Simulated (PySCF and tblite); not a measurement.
Results of a calculation; reference values are marked as such.
5 regioisomers of C5H5FO:

| isomer | SMILES |
| --- | --- |
| A | [CH3:1][c:2]1[cH:3][cH:4][o:5][c:6]1[F:7] |
| B | [CH3:1][c:2]1[o:3][cH:4][cH:5][c:6]1[F:7] |
| C | [CH3:1][c:2]1[cH:3][cH:4][c:5]([F:6])[o:7]1 |
| D | [CH3:1][c:2]1[cH:3][c:4]([F:5])[cH:6][o:7]1 |
| E | [CH3:1][c:2]1[cH:3][o:4][cH:5][c:6]1[F:7] |

Protocol: conformer search, at most 6 conformers an isomer, GFN2-xTB geometries, energies PBE0/def2-SVP (IEF-PCM, water) (D3(BJ) added where defined), GIAO shieldings KT3/pcSseg-1 (IEF-PCM, water), weights at 298.15 K with GFN2-xTB thermal terms. Programs: PySCF with density fitting and tblite.

Task: What shifts does each isomer give (ppm)?

Result: 
A: ¹H (against TMS): 7.07 (H4, 1H), 6.57 (H3, 1H), 2.23 (H1, 3H). ¹³C (against TMS): 156.1 (C6), 126.2 (C4), 111.0 (C3), 92.6 (C2), 11.0 (C1).

B: ¹H (against TMS): 7.35 (H4, 1H), 6.50 (H5, 1H), 2.49 (H1, 3H). ¹³C (against TMS): 151.2 (C6), 132.5 (C4), 132.3 (C2), 99.8 (C5), 13.2 (C1).

C: ¹H (against TMS): 6.24 (H3, 1H), 5.57 (H4, 1H), 2.44 (H1, 3H). ¹³C (against TMS): 157.7 (C5), 138.2 (C2), 104.7 (C3), 81.4 (C4), 17.1 (C1).

D: ¹H (against TMS): 7.51 (H6, 1H), 6.25 (H3, 1H), 2.46 (H1, 3H). ¹³C (against TMS): 155.5 (C4), 146.4 (C2), 120.6 (C6), 96.8 (C3), 17.5 (C1).

E: ¹H (against TMS): 7.52 (H5, 1H), 7.28 (H3, 1H), 2.30 (H1, 3H). ¹³C (against TMS): 155.8 (C6), 133.0 (C3), 122.6 (C5), 111.4 (C2), 10.0 (C1).

Shifts are unscaled: against experiment ¹³C can be off by 15 ppm or more and ¹H by 0.8 ppm.

The calculation behind this (12 atoms in its input) took 77 s of wall time on one thread of Arm Neoverse V2, with a peak memory of 0.68 GiB. The host was shared with other jobs.
